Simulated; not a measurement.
C₃H₁₁Al, closed shell: at the start structure of a reaction step.

in.yaml

```yaml
crystal:
  periodic: [false, false, false]
  atoms:
    - {symbol: Al, position_ang: [0.613677, -0.421083, -0.705946]}
    - {symbol: H, position_ang: [1.823312, 0.419000, -1.323110]}
    - {symbol: C, position_ang: [0.971053, -1.599551, 0.815231]}
    - {symbol: C, position_ang: [-1.094932, -0.443849, -1.660136]}
    - {symbol: H, position_ang: [0.605436, 1.788490, 0.322516]}
    - {symbol: C, position_ang: [-0.235251, 1.789128, 1.025661]}
    - {symbol: H, position_ang: [1.468160, -2.514713, 0.471927]}
    - {symbol: H, position_ang: [0.062736, -1.908014, 1.340486]}
    - {symbol: H, position_ang: [1.644091, -1.135990, 1.542591]}
    - {symbol: H, position_ang: [-1.033539, -1.117192, -2.523453]}
    - {symbol: H, position_ang: [-1.925980, -0.793813, -1.041297]}
    - {symbol: H, position_ang: [-1.356287, 0.542470, -2.054853]}
    - {symbol: H, position_ang: [-0.933102, 2.567219, 0.720675]}
    - {symbol: H, position_ang: [-0.764871, 0.834209, 1.048592]}
    - {symbol: H, position_ang: [0.155598, 1.993587, 2.021114]}
basis:
  gaussian: {orbitals: def2-TZVPP}
hamiltonian: {xc: {name: BHLYP}, dispersion: d4}
```

Run by:

```bash
dft run in.yaml --threads 8 --pin off --events-out ev --progress --plain --max-ram 19148MiB
```

The run's output:

```
Functional definition: BHLYP
  name "BHLYP"
  cite "Becke, J. Chem. Phys. 98, 1372 (1993) doi:10.1063/1.464304"
  cite "Becke, Phys. Rev. A 38, 3098 (1988) doi:10.1103/PhysRevA.38.3098"
  cite "Lee, Yang & Parr, Phys. Rev. B 37, 785 (1988) doi:10.1103/PhysRevB.37.785"
  parameter a = 0.5
  exchange = (1 - a)*b88_x + a*exact_x
  correlation = lyp_c
1617 factors; their error is unknown
mean field evaluation 1: about -9876.8369 eV, gradient 6.8e1 eV
mean field evaluation 2: about -9879.4162 eV, gradient 5.6e1 eV
mean field evaluation 4: about -9887.0574 eV, gradient 1.1e0 eV
mean field evaluation 8: about -9887.0817 eV, gradient 4.1e-1 eV
mean field -9887.08193178 eV, -363.3435592882 hartree, gradient 4.8e-5 eV, S^2 0.000000; 0 other end points of the search recorded, 0 dependent functions left out
reference -9887.08215571 eV, -363.3435675174 hartree; 21, 21 occupied and 268, 268 virtual orbitals, 1617 factors
Total energy: -9887.36880066 eV, -363.3541015250 hartree
```

The lines “mean field evaluation” count trial sets of orbitals through the whole run, from several starts and some on an approximate energy, so they need not fall steadily or lie above the final value.

Time: 1.2 s of wall clock on 8 CPU threads of an Intel Xeon Platinum 8375C; the host was shared. Peak host memory: 0.6 GiB.
